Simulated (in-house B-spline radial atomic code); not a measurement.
## Binding energies in Fr II (Fr+)

NIST's tabulated ground configuration is [Xe] 4f14 5d10 6s2 6p6; each binding energy is the energy of the ion with one electron taken from that subshell, relaxed, less that of the parent. Computed with an all-electron radial atomic-structure program (B-spline basis): Dirac-Hartree-Fock, average of configuration, Fermi nucleus of rms radius 5.6951 fm. Energies include first-order Breit, QED and recoil terms.

| subshell | X-ray name | binding energy (eV) | -ε (eV) | relaxation (eV) |
| --- | --- | --- | --- | --- |
| 1s | K | 101136 | 101841.8 | 99.9 |
| 2s | L1 | 18652.6 | 18793.4 | 59.8 |
| 2p1/2 | L2 | 17912.9 | 18058.5 | 65.3 |
| 2p3/2 | L3 | 15037.6 | 15145.6 | 60.2 |
| 3p1/2 | M2 | 4334.5 | 4385.6 | 35.0 |
| 3d3/2 | M4 | 3144.2 | 3186.0 | 35.7 |
| 3d5/2 | M5 | 3009 | 3047.9 | 34.7 |
| 4s | N1 | 1169 | 1187.9 | 14.9 |
| 4p1/2 | N2 | 1021.6 | 1040.1 | 15.0 |
| 4p3/2 | N3 | 853.6 | 868.8 | 13.5 |
| 4d3/2 | N4 | 615.6 | 630.0 | 13.6 |
| 4d5/2 | N5 | 584.4 | 597.8 | 13.2 |
| 4f5/2 | N6 | 270.9 | 284.2 | 13.6 |
| 4f7/2 | N7 | 263.6 | 276.4 | 13.4 |
| 5s | O1 | 249.2 | 255.3 | 5.3 |
| 5p1/2 | O2 | 193.1 | 198.7 | 5.1 |
| 5p3/2 | O3 | 157.5 | 162.1 | 4.4 |
| 5d3/2 | O4 | 73.45 | 77.14 | 3.71 |
| 5d5/2 | O5 | 68.45 | 71.88 | 3.53 |
| 6s | P1 | 40.74 | 41.74 | 0.90 |
| 6p1/2 | P2 | 24.82 | 25.67 | 0.79 |
| 6p3/2 | P3 | 19.83 | 20.39 | 0.56 |

Relaxation = -ε minus the binding energy without Breit, QED and recoil terms.

Emission lines follow as differences of binding energies, with λ = 12398.42 eV·Å / E:

```json
{"line": "K-L3", "holes": "1s → 2p3/2", "energy (eV)": "86098.9", "wavelength (Å)": "0.144"}
{"line": "K-L2", "holes": "1s → 2p1/2", "energy (eV)": "83223.6", "wavelength (Å)": "0.14898"}
{"line": "L3-M5", "holes": "2p3/2 → 3d5/2", "energy (eV)": "12028.6", "wavelength (Å)": "1.0307"}
{"line": "L2-M4", "holes": "2p1/2 → 3d3/2", "energy (eV)": "14768.7", "wavelength (Å)": "0.83951"}
{"line": "L2-N4", "holes": "2p1/2 → 4d3/2", "energy (eV)": "17297.3", "wavelength (Å)": "0.71678"}
{"line": "M5-N7", "holes": "3d5/2 → 4f7/2", "energy (eV)": "2745.4", "wavelength (Å)": "4.5161"}
{"line": "M4-N6", "holes": "3d3/2 → 4f5/2", "energy (eV)": "2873.3", "wavelength (Å)": "4.315"}
```

Problem. What screening constant σ does Moseley's law, E = (3/4)·13.6057 eV·(Z - σ)², need for K-L3?

Solution. σ = -4.86.

Moseley's non-relativistic formula needs a falling, then negative, screening constant for heavy elements, because relativity binds the 1s electron more strongly than the formula allows.

Problem. What does it cost to remove both a 3d3/2 and a 4d5/2 electron?

Solution. 3771.5 eV, which is 42.97 eV more than the two single binding energies together.

Problem. What does it cost to remove both a 5d5/2 and a 6s electron?

Solution. 122.15 eV, which is 12.96 eV more than the two single binding energies together.

Problem. What does it cost to remove both a 3d5/2 and a 4d3/2 electron?

Solution. 3668.4 eV, which is 43.79 eV more than the two single binding energies together.

Run times: 38 timed runs behind this needed 1.5 to 2.2 s of wall time each (median 1.6 s), on one thread (processor not recorded).
